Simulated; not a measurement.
Reactions of CH8BFSi2 (`F[SiH2]BC[SiH3]`).

Calculated with an electronic-structure code (gas phase, PBE0-D4/def2-TZVP geometries, no zero-point term in ΔE). CCSD(T)/CBS adds triple-zeta CCSD(T) − MP2 to the extrapolated MP2 energy (def2 sets, frozen cores). This one scheme is used for every species. Functionals use def2-TZVPP. Triplets are unrestricted, without spin–orbit coupling. For As, Ge outer-core shells are correlated without core-valence functions, which leaves a few kJ/mol of doubt a bond. Scalar relativity is left out up to krypton. One conformer a species, not always the lowest.

```
                                                                    reaction  ωB97M-V (eV)  r2SCAN-D4 (eV)
`F[SiH2]BC[SiH3]` + `[BH2][GeH2][OH]` → `[BH2][GeH2][O][SiH2]F` + `BC[SiH3]`         -1.55           -1.49
                           `F[SiH2]BC[SiH3]` + H₂O → `OBC[SiH3]` + `F[SiH3]`         -1.72           -1.67
                                   `F[SiH2]BC[SiH3]` → `BC[SiH3]` + `F[SiH]`          1.79            2.11
             `F[SiH2]BC[SiH3]` + `B[SiH2]O` → `B[SiH2]OC[SiH3]` + `B[SiH2]F`          1.42            1.47
             `F[SiH2]BC[SiH3]` + `O[SiH2]O` → `O[SiH2]O[SiH2]F` + `BC[SiH3]`         -1.54           -1.49
                           `F[SiH2]BC[SiH3]` + BH₃ → `BB[SiH2]F` + `C[SiH3]`          0.00           -0.12
                 `F[SiH2]BC[SiH3]` + `[AsH3]` → `[SiH3]CB[AsH2]` + `F[SiH3]`         -0.43           -0.42
                           `F[SiH2]BC[SiH3]` + H–F → `FC[SiH3]` + `B[SiH2]F`          1.42            1.45
                    `F[SiH2]BC[SiH3]` → `F[SiH2]B[SiH3]` + `[CH2]` (triplet)          5.36            5.05
                                     `F[SiH2]BC[SiH3]` → `B[Si](C)(F)[SiH3]`          0.25            0.16
```

Q: Give the CCSD(T)/CBS values in the same order. (Best estimate.)

A: Computed: -1.54, -1.64, 1.90, 1.43, -1.54, 0.04, -0.48, 1.53, 5.29, 0.22 eV.

Largest T1 diagnostic: 0.015, for `F[SiH]`.

Wall-clock times of runs on species here (2 to 14 atoms): PBE0-D4/def2-TZVPP single point (23 runs), 0.15 to 6.5 s each; B97M-V/def2-TZVPP single point (19 runs), 0.45 to 14 s each; r2SCAN-D4/def2-TZVPP single point (23 runs), 0.45 to 8.5 s each; PBE0-D4/def2-TZVP relaxation (23 runs), 0.76 s to 2.3 min each; CCSD(T)/def2-TZVPP single point (23 runs), 0.25 s to 14 min each; PBE0-D4/def2-TZVP vibrational analysis (19 runs), 0.8 s to 3.4 min each. They ran on 2 to 4 threads of various AMD EPYC, Arm Neoverse and Intel Xeon processors (where recorded). Some hosts were shared, and the program was a development build.
